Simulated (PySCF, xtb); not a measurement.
Al2(mu-Br)2(H)4 (Al₂Br₂H₄), SMILES [Br][AlH2].[AlH2][Br] (of the two monomers; the molecule is their bridged dimer), neutral, multiplicity 1.

GFN2-xTB (xtb 6.7.1) at its own geometry gives an orbital gap of 5.81 eV and a dipole moment of 0.01 D.

Geometry optimised at PBE0-D3(BJ)/def2-SVP. The isomer is the one that the SMILES or the coordinates give; other isomers of the formula were not compared.

Problem. What does HF/def2-TZVP (PySCF) give? (An estimate is asked for; the answer gives what the named calculation found.)

Solution. gap 13.13 eV (levels -11.26 and 1.87 eV), dipole 0.00 D.
